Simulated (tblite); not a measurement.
Compound: C3H8OSSi2.
SMILES with atom numbers: `[CH2:1]=[C:2]([CH:3]=[O:4])[SiH2:5][S:6][SiH3:7]` (hydrogens: H8, H9 on C1; H10 on C3; H11, H12 on Si5; H13, H14, H15 on Si7)

Geometry (GFN2-xTB, Å), atoms numbered from 1 in this order:
```
atom  x, y, z in Å
C1    -2.1033   -0.9351    1.0820
C2    -1.6511    0.1051    0.3836
C3    -2.5415    1.1383   -0.1254
O4    -2.1305    2.0807   -0.7588
Si5    0.1329    0.4888   -0.0980
S6     1.2884   -1.1286    0.7313
Si7    3.2865   -0.6211    0.1487
H8    -1.4324   -1.6928    1.4521
H9    -3.1541   -1.0580    1.3036
H10   -3.6197    1.0199    0.0940
H11    0.5885    1.7336    0.5102
H12    0.3028    0.4754   -1.5463
H13    3.6191    0.6730    0.7298
H14    4.0709   -1.7101    0.7012
H15    3.3393   -0.5610   -1.3062
```

Calculated harmonic vibrations of the isolated species, GFN2-xTB (tblite), most abundant isotopes, no scaling. Against measured fundamentals such values can be off by several per cent, at times by over 20. Modes of hydrogen on silicon can be 10 to 20 % off. One conformer, not necessarily the lowest.

Harmonic wavenumbers (cm⁻¹): 35.6, 56.8, 72.0, 82.1, 127.6, 135.5, 137.2, 302.5, 332.0, 470.2, 482.8, 513.5, 530.1, 562.0, 587.7, 599.0, 626.9, 653.5, 720.1, 749.7, 749.8, 766.3, 787.8, 930.0, 945.9, 947.9, 1225.7, 1337.7, 1399.2, 1657.2, 1726.3, 2288.7, 2302.9, 2310.2, 2320.3, 2371.7, 2771.3, 3060.8, 3117.5.

A = 3512, B = 696.4, C = 589.1 MHz; mass 147.983 u (most abundant isotopes); point group Cs, symmetry number 1.

Q: Zero-point energy?

A: ½Σν̃ = 20397 cm⁻¹ = 58.32 kcal/mol.

Q: Entropy at 400 K, 1 bar (ideal gas, RRHO, classical rotation)?

A: Translation 42.37, rotation 30.67, vibration 46.55: S = 119.6 cal/(mol K).

Q: And Cp and H(400 K) − H(0)?

A: Cp = 47.94 cal/(mol K), of which vibrations give 39.99 (their classical limit is 39 R = 77.5); H(400 K) − H(0) = 12.16 kcal/mol without the zero-point energy, 8.98 from vibrations.

Q: What must be added to the electronic energy to get the Gibbs energy at 400 K and 1 bar?

A: ZPE + [H(400 K) − H(0)] − T·S = 58.32 + 12.16 − 47.84 = 22.64 kcal/mol.

Q: How do the functions run with temperature in this model?

A: 
| T (K) | S (cal/(mol K)) | Cp (cal/(mol K)) | H − H(0) (kcal/mol) | G − H(0) (kcal/mol) | ln q(vib) |
| --- | --- | --- | --- | --- | --- |
| 150 | 84.2 | 25.8 | 2.69 | -9.95 | 4.54 |
| 250 | 99.9 | 36.1 | 5.79 | -19.17 | 7.72 |
| 298.15 | 106.6 | 40.5 | 7.64 | -24.15 | 9.17 |
| 600 | 141.1 | 57.9 | 22.82 | -61.82 | 17.47 |
| 900 | 166.5 | 67.3 | 41.73 | -108.12 | 24.45 |

q(vib) and H(0) count from the zero-point level.

Q: Blend soft modes into free rotors: weight 1/[1 + (100 cm⁻¹/ν̃)⁴] for the oscillator and the rest for a rotor with moment μB/(μ + B), μ = h/(8π²ν), B = 10⁻⁴⁴ kg m². What vibrational entropy results?

A: 41.26 cal/(mol K) in place of 46.55, which changes −T·S at 400 K by +2.12 kcal/mol.

Hindered rotation and anharmonicity are outside this model. Other conformers, if any are populated, would add a mixing term that is left out.

Time and hardware: the GFN2-xTB harmonic vibrations run behind this (15 atoms in its input) took 2.4 s on one thread of Intel Xeon at 2.5 GHz. The host was shared with other jobs.
